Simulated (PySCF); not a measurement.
# Broadened absorption spectrum of C7H7OP

Compound: C₇H₇OP.
Numbering: `[CH3:1][C:2](=[O:3])[c:4]1[cH:5][cH:6][p:7][cH:8][cH:9]1` (hydrogens: H10, H11, H12 on C1; H13 on C5; H14 on C6; H15 on C8; H16 on C9)

Geometry (GFN2-xTB, Å), atoms numbered from 1 in this order:
```xyz
16
C7H7OP angstrom
C      2.442    0.422   -0.082
C      1.407   -0.673   -0.182
O      1.729   -1.827   -0.364
C     -0.020   -0.285   -0.046
C     -0.423    1.040    0.128
C     -1.737    1.427    0.264
P     -3.115    0.371    0.248
C     -2.313   -1.153    0.019
C     -0.956   -1.323   -0.098
H      3.431   -0.019   -0.178
H      2.368    0.929    0.877
H      2.298    1.150   -0.877
H      0.329    1.816    0.159
H     -1.944    2.482    0.395
H     -2.947   -2.030   -0.032
H     -0.556   -2.319   -0.240
```

The calculation used TDDFT B3LYP/def2-SVPD, vertical, gas phase, core orbitals frozen in the response (PySCF).

Broadening: Gaussians 0.3 eV wide at half height, area fixed by f = 4.319×10⁻⁹ ∫ε dν̃. The width is an assumption, not a result. The curve ends short of the highest state used, and states not computed would add to its high-energy end.

```csv
E (eV),ε (L mol⁻¹ cm⁻¹)
3.01,0
3.06,0
3.11,0
3.15,0
3.20,1
3.25,2
3.30,4
3.35,6
3.40,8
3.45,9
3.49,9
3.54,7
3.59,5
3.64,3
3.69,2
3.74,1
3.79,0
3.83,0
3.88,0
3.93,2
3.98,7
4.03,27
4.08,91
4.12,218
4.17,597
4.22,1469
4.27,3252
4.32,6431
4.37,11282
4.42,17425
4.46,22413
4.51,27108
4.56,28443
4.61,25811
4.66,20211
4.71,13634
4.76,7914
4.80,4594
4.85,2031
4.90,772
4.95,253
5.00,75
5.05,24
5.10,13
```

**Question.** Where are the band maxima, and which computed states make them?

**Answer.** 358 nm (3.46 eV), ε about 9, made up of S1 (100%); 272 nm (4.55 eV), ε about 28000, made up of S3 (11%) and S4 (88%) (ε in L mol⁻¹ cm⁻¹; maxima over ε = 5, shares over 10%). The states used: S1 3.46 eV (f 0.0001); S2 4.39 eV (f 0.011); S3 4.49 eV (f 0.039); S4 4.56 eV (f 0.279); S5 5.18 eV (f 0.0001); S6 5.43 eV (f 0.0000); S7 5.53 eV (f 0.0001); S8 5.70 eV (f 0.140).

**Question.** What would ε be at 4.55 eV, the highest of these maxima, with half the width (0.15 eV)?

**Answer.** About 53500 L mol⁻¹ cm⁻¹ against 28500, a factor of about 1.9; a lone state at its own centre would give exactly 2.

**Question.** On this curve, what absorbance would a 10⁻⁴ mol/L sample give at 248 nm over a 1 cm path?

**Answer.** 248 nm is 4.999 eV, where ε is about 76 L mol⁻¹ cm⁻¹, so A = ε c l ≈ 0.0076 (Beer–Lambert, with the gas-phase spectrum and the assumed width).

**Question.** Does any computed singlet lie in the visible range?

**Answer.** No computed singlet lies in the visible range (380 to 750 nm); the lowest, at 358 nm, stands 0.20 eV above its violet end (3.26 eV); a Tamm–Dancoff triplet lies at 426 nm, without intensity as long as spin–orbit coupling is left out.

Hardware: one thread, Intel Xeon Platinum 8259CL at 2.50 GHz (x86_64), shared host. Cost: 58 s, 0.97 GiB resident at most.

One conformer stands for the species.
